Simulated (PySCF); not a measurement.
propyne (C3H4), singlet, geometry from GFN2-xTB.

The PySCF input:
```python
from pyscf import gto, scf, dft

mol = gto.Mole()
mol.atom = '''
    C     0.00251601   -0.00427449    0.21384286
    C    -0.01028846   -0.01351722    1.40987627
    C     0.00901665    0.01179166   -1.23156806
    H    -0.03481017   -0.01436157    2.45813969
    H    -0.01568984    1.04063331   -1.59024389
    H     0.90833899   -0.47377787   -1.60942938
    H    -0.86530420   -0.51649354   -1.61137288
'''
mol.basis = 'def2-svp'
mol.verbose = 5
mol.build()

mf = dft.RKS(mol)
mf.xc = 'camb3lyp'
mf = mf.density_fit(auxbasis='def2-universal-jkfit')
mf.kernel()
```

Question: Give the HOMO energy at the level DF-CAMB3LYP/def2-SVP run with PySCF.

Answer: -8.98 eV

Question: What is the computed nuclear repulsion energy (DF-CAMB3LYP/def2-SVP)?

Answer: 59.1922 Eh

Question: What Mulliken (on the basis functions themselves) charges in atom order does DF-CAMB3LYP/def2-SVP give?

Answer: C1 0.22, C2 -0.43, C3 0.08, H4 -0.01, H5 0.05, H6 0.05, H7 0.05

Question: What dipole moment does DF-CAMB3LYP/def2-SVP give?

Answer: 0.77 D

Question: Estimate the number of basis functions that DF-CAMB3LYP/def2-SVP returns for this input.

Answer: 62

Question: What HOMO-LUMO gap does DF-CAMB3LYP/def2-SVP give?

Answer: 11.87 eV
